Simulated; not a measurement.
Reactions of `CB([SiH3])Cl`.

Isolated molecules relaxed with PBE0-D4/def2-TZVP; ΔE leaves out vibrations. CBS: MP2 limit from def2 TZ/QZ plus the TZ coupled-cluster correction, frozen cores. This one scheme is used for every species. For Ga outer-core shells are correlated without core-valence functions, which leaves a few kJ/mol of doubt a bond. Scalar relativity is left out up to krypton. Each species was taken in one conformer, which may not be the lowest. Close contacts that the SMILES don't draw, and that count in the energies: Al···Cl 2.61 Å in `CB(Cl)[C](=N)[AlH2]`.

Order these by ΔE at CCSD(T)/CBS, lowest first. (An estimate is asked.)
A. `CB([SiH3])Cl` + `CC(=N)BCl` → `CB([SiH3])BCl` + `CC(=N)Cl`
B. `CB([SiH3])Cl` + `FC1C[SiH2]1` → `F[C@H]1C[Si@H]1[SiH3]` + `CBCl`
C. `CB([SiH3])Cl` + `N=[C](F)[AlH2]` → `CB(Cl)[C](=N)[AlH2]` + `F[SiH3]`
D. `CB([SiH3])Cl` + `O=C=[N][GaH][Cl]` → `CB(Cl)N=C=O` + `[SiH3][GaH][Cl]`
E. `CB([SiH3])Cl` + `F[CH2][AlH][O][SiH3]` → `CB(Cl)O[SiH3]` + `F[CH2][AlH][SiH3]`
F. `CB([SiH3])Cl` + `NC([SiH3])S` → `CNC([SiH3])S` + `[SiH3]BCl`
G. `CB([SiH3])Cl` + `CCBNC` → `CCBN[SiH3]` + `CB(C)Cl`

C (-189.0 kJ/mol), G (-140.2 kJ/mol), D (-60.4 kJ/mol), B (-32.6 kJ/mol), E (-1.5 kJ/mol), F (+82.6 kJ/mol), A (+135.4 kJ/mol).

Largest T1 diagnostic: 0.015, for `O=C=[N][GaH][Cl]`.

Wall-clock times of runs on species here (5 to 15 atoms): PBE0-D4/def2-TZVP relaxation (22 runs), 2.8 s to 4.2 min each; PBE0-D4/def2-TZVP vibrational analysis (14 runs), 7.5 s to 7.9 min each. They ran on 2 to 4 threads of various AMD EPYC, Arm Neoverse and Intel Xeon processors (where recorded). Some hosts were shared, and the program was a development build.
